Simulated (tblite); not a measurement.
Compound: C₁₀H₁₁N.
Atom-mapped SMILES: `[CH2:1]=[CH:2]/[CH:3]=[CH:4]/[CH:5]=[CH:6]\[n:7]1[cH:8][cH:9][cH:10][cH:11]1` (hydrogens: H12, H13 on C1; H14 on C2; H15 on C3; H16 on C4; H17 on C5; H18 on C6; H19 on C8; H20 on C9; H21 on C10; H22 on C11)

The geometry is computed with GFN2-xTB (gas phase).

Problem. List the bond lengths, angles and torsions at this level.

Solution. 
```tsv
bond	length (pm)	order
C1=C2	133.2	double
C2–C3	143.7	single
C3=C4	134.6	double
C4–C5	143.3	single
C5=C6	134.4	double
C6–N7	138.3	single
N7–C8, N7–C11	136.8	aromatic
C8–C9, C10–C11	136.4	aromatic
C9–C10	141.4	aromatic
C1–H12	107.6	single
C1–H13	107.8	single
C2–H14	108.3	single
C3–H15	108.3	single
C4–H16	108.2	single
C5–H17	108.2	single
C6–H18	108.3	single
C8–H19, C11–H22	107.2	single
C9–H20, C10–H21	107.2	single
```

Bonds in one row agree within 1 pm and their mean is given. Orders are formal, as drawn. A selection of angles:
```tsv
angle	degrees
C1–C2–C3	123.8
C2–C3–C4	123.7
C3–C4–C5	123.2
C4–C5–C6	127.6
C5–C6–N7	127.6
C6–N7–C8	128.2
C6–N7–C11	123.6
C8–N7–C11	108.2
N7–C8–C9	108.7
C8–C9–C10	107.2
```

Dihedral angles: C1–C2–C3–C4 -179° (antiperiplanar); C2–C3–C4–C5 -177° (antiperiplanar); C3–C4–C5–C6 -174° (antiperiplanar); C4–C5–C6–N7 7° (synperiplanar); C5–C6–N7–C8 31° (synclinal). The mirror-image conformer, all signs reversed, is as good.

The 5-membered ring N7–C8–C9–C10–C11 has internal angles of 107.0° to 108.9°; it is planar, 0.00 Å rms from its mean plane, widest ring torsion 1°. The C–C distances run from 1.332 Å (C1=C2, drawn double) to 1.437 Å (C2–C3, drawn single), a spread of 0.105 Å. N7 (pyrrole-type nitrogen) is planar (angles 128.2°, 123.6° and 108.2°, sum 359.9°, 0.02 Å off the plane of its three neighbours). Of the pairs four or more bonds apart, C8···H16 is among the closest relative to their van der Waals radii: 2.61 Å, 90 % of the sum of Bondi's values.

Point group: C1 (no symmetry element, even within 0.4 Å). Its GFN2-xTB frequencies are all real (lowest 43 cm⁻¹). One conformer, not necessarily the lowest.

Wall times with 22 atoms in the input: GFN2-xTB geometry optimisation, 0.83 s; GFN2-xTB harmonic vibrations run, 1 s. They ran on one thread of Arm Neoverse V1. Each time covers all that its run computed. The hosts were shared with other jobs.
